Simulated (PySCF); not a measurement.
Start geometry of `FC(F)OC1=CC=CC12CC2` from GFN2-xTB (Å):
```
atom  x, y, z in Å
F1     3.1364   -0.4218    1.2326
C2     2.6506   -0.6476   -0.0152
F3     3.3029   -1.7244   -0.4758
O4     1.3343   -0.9310   -0.0022
C5     0.4765    0.1422    0.1432
C6     0.7175    1.4279    0.4641
C7    -0.5463    2.1301    0.4657
C8    -1.5396    1.2813    0.1497
C9    -0.9665   -0.0513   -0.0802
C10   -1.6692   -1.3421    0.3034
C11   -1.4852   -1.0210   -1.1278
H12    2.9230    0.2286   -0.6346
H13    1.6603    1.8819    0.7052
H14   -0.6399    3.1753    0.6944
H15   -2.5890    1.4941    0.0763
H16   -1.0501   -2.1071    0.7442
H17   -2.6502   -1.2457    0.7420
H18   -2.3356   -0.6952   -1.7064
H19   -0.7394   -1.5648   -1.6861
```

Q: What comes out of this run: PySCF, PBE0-D3(BJ)/def2-SVP geometry optimisation, gas phase?

A: 
```
atom  x, y, z in Å
F1     3.1217   -0.2857    1.2033
C2     2.6442   -0.6670    0.0066
F3     3.2374   -1.8079   -0.3299
O4     1.3053   -0.9191    0.0814
C5     0.4759    0.1512    0.1776
C6     0.7200    1.4503    0.4801
C7    -0.5593    2.1551    0.4206
C8    -1.5539    1.2951    0.0986
C9    -0.9615   -0.0444   -0.0816
C10   -1.6548   -1.3400    0.3084
C11   -1.4329   -1.0470   -1.1234
H12    2.8736    0.1234   -0.7319
H13    1.6756    1.8932    0.7565
H14   -0.6753    3.2208    0.6222
H15   -2.6158    1.5155   -0.0079
H16   -1.0217   -2.0911    0.7872
H17   -2.6608   -1.2433    0.7228
H18   -2.2794   -0.7398   -1.7416
H19   -0.6452   -1.5951   -1.6463
```

The energy falls by 0.084 eV over 8 energy and gradient evaluations, the largest force component goes from 0.0263 to 3.6e-04 Eh/bohr, and the atoms move by 0.068 Å rms after alignment. The bond that changes most is O4–C5 (ether oxygen to vinylic carbon bearing oxygen), which shortens by 0.024 Å. Bonds longer at the end by more than 0.005 Å: 12 of 20; shorter: 3. Among the angles that change most is O4–C2–H12, from 114.4° to 111.9°. Rotational constants go from 2018, 770.7, 609.4 to 2005, 787.6, 612.6 MHz. The orientation of the end geometry is arbitrary; only internal coordinates are fixed.

The run used 194 basis functions and 57 SCF cycles in all.

No PBE0-D3(BJ)/def2-SVP frequencies stand behind this structure, so it isn't proved a minimum. One conformer, not necessarily the lowest.

Time and hardware: the PBE0-D3(BJ)/def2-SVP geometry optimisation behind this (19 atoms in its input) needed 2 min on one thread of Intel Xeon 6975P-C, with a peak memory of 0.86 GiB. The host was shared with other jobs.
